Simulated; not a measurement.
All-electron atom: Rb3+ in [Ar] 3d10 4s2 4p4 (the NIST ground configuration).

Method: scalar-relativistic Kohn-Sham, MS2 meta-GGA, spin-polarised, spherical densities, finite nucleus; open shells are filled with parallel spins first (spin-orbit coupling, left out, can overturn this in heavy ions); meta-GGA in the generalised Kohn-Sham scheme; Fermi nuclear charge, rms radius 4.2036 fm; computed with a radial shooting solver on a logarithmic mesh with Libxc functionals.

Energy parts (eV):
part                       energy
total                  -81052.011
kinetic                 83015.179
electron-nucleus      -194154.681
Hartree                 32799.253
exchange-correlation    -2711.761

Orbitals (lengths in bohr, moments of r in powers of bohr; <r^-3> diverges for s and p1/2; r(max) is where P^2 peaks; r(90%) holds 90 % of the orbital's charge):
| orbital | occ. | eigenvalue (eV) | <r^-3> | r(max) | r(90%) | <r^2> |
|---|---|---|---|---|---|---|
| 1s up | 1 | -15092.67 | - | 0.02628 | 0.0720 | 0.002185 |
| 1s down | 1 | -15092.46 | - | 0.02628 | 0.0720 | 0.002185 |
| 2s up | 1 | -2053.531 | - | 0.1492 | 0.274 | 0.03715 |
| 2s down | 1 | -2053.483 | - | 0.1492 | 0.274 | 0.03714 |
| 2p up | 3 | -1820.444 | 1642 | 0.1198 | 0.253 | 0.02942 |
| 2p down | 3 | -1820.252 | 1642 | 0.1198 | 0.253 | 0.02942 |
| 3s up | 1 | -338.7442 | - | 0.4500 | 0.754 | 0.2966 |
| 3s down | 1 | -338.5566 | - | 0.4503 | 0.754 | 0.2966 |
| 3p up | 3 | -263.2112 | 248.4 | 0.4464 | 0.786 | 0.3126 |
| 3p down | 3 | -262.9609 | 248.0 | 0.4467 | 0.786 | 0.3124 |
| 3d up | 5 | -139.9133 | 30.86 | 0.3942 | 0.853 | 0.3367 |
| 3d down | 5 | -139.5698 | 30.90 | 0.3943 | 0.850 | 0.3348 |
| 4s up | 1 | -66.1929 | - | 1.246 | 2.03 | 2.205 |
| 4s down | 1 | -63.0411 | - | 1.235 | 2.03 | 2.204 |
| 4p up | 3 | -48.3205 | 28.64 | 1.371 | 2.30 | 2.778 |
| 4p down | 1 | -45.4290 | 28.44 | 1.374 | 2.33 | 2.839 |
| 4d up | 0 | -23.4626 | 2.252 | 1.771 | 3.30 | 5.409 |
| 4d down | 0 | -21.7855 | 1.985 | 1.822 | 3.46 | 5.916 |
| 5s up | 0 | -20.3636 | - | 3.111 | 4.71 | 12.37 |
| 5s down | 0 | -19.9821 | - | 3.110 | 4.74 | 12.49 |

The highest occupied level is 4p down at -45.429 eV. For comparison, the ionisation energy in NIST's Atomic Spectra Database is 52.2 eV (semi-empirical). In exact Kohn-Sham theory the highest level is minus the ionisation energy, but local and semilocal functionals leave it too shallow, through self-interaction and a potential that decays too fast; potentials with the right tail come closer.

Timing: the calculation behind this took 0.23 s of wall time on one thread (processor not recorded).
